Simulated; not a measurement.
Reactions of C₂H₆F₂Ge (`[CH3][GeH2][CH](F)F`).

Calculated with an electronic-structure code (gas phase, PBE0-D4/def2-TZVP geometries, no zero-point term in ΔE). CCSD(T)/CBS is the MP2 limit (def2-TZVPP, def2-QZVPP) plus CCSD(T) − MP2 in def2-TZVPP, frozen cores. This one scheme is used for every species. DFT in def2-TZVPP. B3LYP here is the variant with VWN-RPA as its local correlation; programs differ in this. def2 core potentials past Kr. For Ga, Ge, I, Te, Zr outer-core shells are correlated without core-valence functions, which leaves a few kJ/mol of doubt a bond. Scalar relativity is left out up to krypton. One conformer a species, not always the lowest. Close contacts that the SMILES don't draw, and that count in the energies: O···B 1.68 Å in `BCO`.

```
                                                                                              reaction  B3LYP-D4 (kcal/mol)
                                         `[CH3][GeH2][CH](F)F` + `FCS` → `[CH3][GeH2][SH]` + `FCC(F)F`                -25.1
                                   `[CH3][GeH2][CH](F)F` + H₂Te → `[CH3][GeH2][TeH]` + difluoromethane                -25.1
                                `[CH3][GeH2][CH](F)F` + `C#CF` → `[CH3][GeH2][C]#CF` + difluoromethane                -14.1
`[CH3][GeH2][CH](F)F` + `[CH3][Zr]([NH2])([OH])[OH]` → `C[O][Zr]([CH3])([NH2])[OH]` + `F[CH](F)[GeH3]`                 17.2
                                 `[CH3][GeH2][CH](F)F` + CH₃NH₂ → `C[NH][GeH2][CH3]` + difluoromethane                 -8.5
                                `[CH3][GeH2][CH](F)F` + disilane → `FC(F)[SiH2][SiH3]` + `[CH3][GeH3]`                 -1.1
                `[CH3][GeH2][CH](F)F` + `[CH3][Ga]([F])[SH]` → `C[S][Ga]([CH3])[F]` + `F[CH](F)[GeH3]`                 11.9
                                       `[CH3][GeH2][CH](F)F` + HI → `[CH3][GeH2][I]` + difluoromethane                -30.2
                                            `[CH3][GeH2][CH](F)F` + `BCO` → `BCOC(F)F` + `[CH3][GeH3]`                 -6.6
```

Question: Give the CCSD(T)/CBS values in the same order. (An estimate is asked.)

Answer: Computed: -26.4, -26.1, -15.4, 19.8, -9.4, -0.8, 13.1, -31.0, -5.0 kcal/mol.

Largest T1 diagnostic: 0.016, for `[CH3][Zr]([NH2])([OH])[OH]`.

Wall times of runs on species here (2 to 15 atoms): PBE0-D4/def2-TZVPP single point (23 runs), 0.25 to 6.5 s each on 2 to 4 threads, plus one NVIDIA H100 GPU for 2 of the runs; MP2/def2-QZVPP single point (18 runs), 3.7 to 32 s each on 2 to 4 threads, plus one NVIDIA H100 GPU for 2 of the runs; CCSD(T)/def2-QZVPP single point (5 runs), 2.6 to 18 s each on 2 threads, plus one NVIDIA H100 GPU for 2 of the runs; PBE0-D4/def2-TZVP vibrational analysis (21 runs), 1.5 s to 4.1 min each on 2 to 4 threads, plus one NVIDIA H100 GPU for 2 of the runs. They ran on various AMD EPYC, Arm Neoverse and Intel Xeon processors (where recorded). Some hosts and some GPUs were shared, so the times are rough. The program was a development build.
